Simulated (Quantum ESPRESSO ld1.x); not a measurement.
Results of a calculation; reference values are marked as such.
Species: Cf. Configuration: [Rn] 5f10 7s2 (the NIST ground configuration). Code: ld1.x of Quantum ESPRESSO 7.5. Model: Dirac Kohn-Sham, revPBE, spin-unpolarised, spherical densities, point nucleus; open shells fill j = l - 1/2 first.

Radial electron density D(r) = 4 pi r^2 rho(r):

r (bohr)   D(r) (e/bohr)
0.0007052          21.71
0.000979           32.51
0.001348           47.23
0.001857           66.74
0.002557           90.83
0.003549           118.1
0.004888           142.2
0.006731           156.7
0.00927            155.7
0.01287            142.9
0.01772            137.7
0.0244             158.3
0.03361            188.7
0.04666            183.6
0.06425            157.3
0.08848            176.3
0.1218             182.9
0.1691             128.0
0.2329             135.1
0.3208             120.7
0.4418             59.52
0.6133             47.70
0.8445             34.08
1.163              19.01
1.602              9.867
2.223              3.497
3.062              1.226
4.217             0.5799
5.807             0.1873
8.061            0.02701
11.1            0.001424

D(r) has 4 maxima, at r = 0.00771, 0.0382, 0.108, 0.263 bohr, and minima at 0.0165, 0.0674, 0.189 bohr, inside which lie 2.11, 10.81, 30.24 electrons.

Run time: the run behind this took 0.82 s of wall time on one thread (processor not recorded).
